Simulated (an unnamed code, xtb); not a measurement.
Relative energy of two structures of GeH3KSi

Structure X is a triplet given by its coordinates and structure Y is a singlet given by its coordinates. Both are isolated molecules in the gas phase, relaxed with BLYP-D3(BJ)/def2-SVP.

X (Å):

```xyz
6

Ge   -2.0762    2.2387    0.3642
K     1.1066    1.9650    0.0220
Si   -1.6669    0.9449   -1.7411
H    -2.1681   -0.4843   -1.7970
H    -0.1568    0.7433   -2.0207
H    -2.1265    1.5621   -3.0468
```

Close contacts (Å): Ge1–K2 3.21, Ge1–Si3 2.50, K2–Si3 3.44, K2–H5 2.69, Si3–H4 1.52, Si3–H5 1.55, Si3–H6 1.52.

Y (Å):

```xyz
6

Ge   -2.1581    1.5828    0.0883
K     0.6546   -0.1123   -0.0485
Si   -1.7059    1.1726   -2.1519
H    -2.6654    0.5082   -3.1106
H    -0.5280    1.6411   -2.9948
H    -0.6492    2.2812    0.1582
```

Close contacts (Å): Ge1–K2 3.29, Ge1–Si3 2.32, K2–Si3 3.41, Ge1–H6 1.66, K2–H6 2.73, Si3–H4 1.51, Si3–H5 1.52.

**Question.** Estimate which is lower in electronic energy at CCSD(T)/def2-TZVPP, and by roughly how much.

**Answer.** The CCSD(T)/def2-TZVPP calculation puts structure Y lower, by 27.0 kJ/mol.

Level by level:

```csv
level,geometry,E(Y) − E(X) (kJ/mol),departure from the last row (kJ/mol),"job, with rough time for the two"
BLYP-D3(BJ)/def2-SVP,BLYP-D3(BJ)/def2-SVP,−38.8,−11.8,"optimisation, 8.3 min"
HF/def2-TZVPP,BLYP-D3(BJ)/def2-SVP,+77.0,+104.0,part of the CCSD(T) run
MP2/def2-TZVPP,BLYP-D3(BJ)/def2-SVP,−25.1,+1.9,part of the CCSD(T) run
CCSD(T)/def2-TZVPP,BLYP-D3(BJ)/def2-SVP,−27.0,,"single point, 6.4 min"
```

HF/def2-TZVPP puts the two in the other order. The largest departure from CCSD(T)/def2-TZVPP is that of HF/def2-TZVPP, 104.0 kJ/mol. Levels run at GFN2-xTB geometries aren't shown. The triplet state of X needn't be its ground state.

With harmonic frequencies from BLYP-D3(BJ)/def2-SVP (ideal gas, rigid rotor, one conformer each, 298.15 K, 1 atm): the zero-point term adds −4.9 kJ/mol; ΔH is −31.7 and ΔG −29.0 kJ/mol.

Open shells are spin-unrestricted. The correlated steps freeze 19 core orbitals; the filled d shell of Ge is correlated; the last core shell of K is correlated, in a basis made for valence electrons. ΔG holds the spin degeneracy. Mirror images aren't counted in ΔG. Codes used: unnamed code; the last row on 2 threads of Intel(R) Xeon(R) Processor @ 2.50GHz (Skylake/Cascade Lake) on a shared host.

Timed runs behind this (inputs of 6 atoms): on 2 threads of Intel Xeon at 2.5 GHz (Skylake/Cascade Lake). The machines were shared, and the unnamed code was a development build.
